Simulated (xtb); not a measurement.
Intended: Cl₂Sb, doublet, at a GFN2-xTB geometry (the spin is typed, not shown lowest), atoms displaced at random by about 0.06 Å a coordinate, GFN2-xTB (xtb).

xtb was given this input:
```
$ xtb mol.xyz --gfn 2 --chrg 0 --uhf 1 --hess --json

# file mol.xyz
3

Sb     0.28295397    -0.11894698     0.49579888
Cl     0.62759107     0.43558436    -1.79363912
Cl    -1.87872568    -0.28759411     0.27790724
```

The log (banner, timings and long lists left out):

```
   ID    Z sym.   atoms
    1   51 Sb     1
    2   17 Cl     2, 3

           -------------------------------------------------
          |                Calculation Setup                |
           -------------------------------------------------

           -------------------------------------------------
          |                 G F N 2 - x T B                 |
           -------------------------------------------------

          ...................................................
          :                      SETUP                      :
          :.................................................:
          :  # basis functions                  30          :
          :  # atomic orbitals                  27          :
          :  # shells                            9          :
          :  # electrons                        19          :
          :  max. iterations                   250          :
          :  Hamiltonian                  GFN2-xTB          :
          :  restarted?                      false          :
          :  GBSA solvation                  false          :
          :  PC potential                    false          :
          :  electronic temp.          300.0000000     K    :
          :  accuracy                    1.0000000          :
          :  -> integral cutoff          0.2500000E+02      :
          :  -> integral neglect         0.1000000E-07      :
          :  -> SCF convergence          0.1000000E-05 Eh   :
          :  -> wf. convergence          0.1000000E-03 e    :
          :  Broyden damping             0.4000000          :
          :  net charge                          0          :
          :  unpaired electrons                  1          :
          ...................................................

 iter      E             dE          RMSdq      gap      omega  full diag
   1    -11.4009783 -0.114010E+02  0.736E+00    2.26       0.0  T
   2    -11.4025442 -0.156596E-02  0.475E+00    2.33       1.0  T
   3    -11.4027558 -0.211596E-03  0.181E+00    2.35       1.0  T
   4    -11.4027961 -0.402947E-04  0.642E-01    2.36       1.0  T
   5    -11.4028525 -0.563470E-04  0.221E-01    2.35       1.0  T
   6    -11.4028781 -0.256007E-04  0.154E-01    2.36       1.0  T
   7    -11.4028962 -0.181916E-04  0.123E-01    2.36       1.0  T
   8    -11.4029085 -0.122935E-04  0.564E-02    2.37       1.0  T
   9    -11.4029108 -0.221136E-05  0.184E-02    2.37       3.1  T
[...]
         :: total energy             -11.397198705299 Eh    ::
[...]

    mode    ω/cm⁻¹     T·S(HO)/kcal·mol⁻¹    T·S(FR)/kcal·mol⁻¹   T·S(vib)
   ------------------------------------------------------------------------
       1     98.59    -1.03814 ( 93.80%)    -0.85516 (  6.20%)    -1.02679
   ------------------------------------------------------------------------

   temp. (K)  partition function   enthalpy   heat capacity  entropy
                                   cal/mol     cal/K/mol   cal/K/mol   J/K/mol
 298.15  VIB   3.91                  896.355      4.950      5.677
         ROT  0.195E+06              888.752      2.981     27.186
         INT  0.762E+06             1785.107      7.930     32.863
         TR   0.259E+28             1481.254      4.968     41.654
         TOT                        3266.3611    12.8986    74.5170   311.7792

       T/K    H(0)-H(T)+PV         H(T)/Eh          T*S/Eh         G(T)/Eh
   ------------------------------------------------------------------------
    298.15    0.520528E-02    0.711474E-02    0.354054E-01   -0.282907E-01
   ------------------------------------------------------------------------

         :::::::::::::::::::::::::::::::::::::::::::::::::::::
         ::                  THERMODYNAMIC                  ::
         :::::::::::::::::::::::::::::::::::::::::::::::::::::
         :: total free energy         -11.425489410430 Eh   ::
         ::.................................................::
         :: total energy              -11.397198705319 Eh   ::
         :: zero point energy           0.001909459969 Eh   ::
         :: G(RRHO) w/o ZPVE           -0.030200165080 Eh   ::
         :: G(RRHO) contrib.           -0.028290705111 Eh   ::
         :::::::::::::::::::::::::::::::::::::::::::::::::::::

           -------------------------------------------------
          | TOTAL ENERGY              -11.397198705319 Eh   |
          | TOTAL ENTHALPY            -11.390083967679 Eh   |
          | TOTAL FREE ENERGY         -11.425489410430 Eh   |
          | GRADIENT NORM               0.069999343080 Eh/α |
          | HOMO-LUMO GAP               2.366931871872 eV   |
           -------------------------------------------------
########################################################################
[WARNING] Runtime exception occurred
-1- hessian_numhess: Hessian on incompletely optimized geometry!
########################################################################

normal termination of xtb
```

Problem. Why isn't this the intended calculation, and what should change?

Solution. --hess was run on a geometry that wasn't optimised. The run ends without an error, but with the wrong result: -11.39720 Eh against -11.40505 Eh for the correct input (4.93 kcal/mol). Signs: gap 2.37 eV in place of 2.28 eV; gradient norm 0.070 Eh/bohr in place of 0.000 Eh/bohr. Mend: use --ohess.
```diff
-$ xtb mol.xyz --gfn 2 --chrg 0 --uhf 1 --hess --json
+$ xtb mol.xyz --gfn 2 --chrg 0 --uhf 1 --ohess --json
```
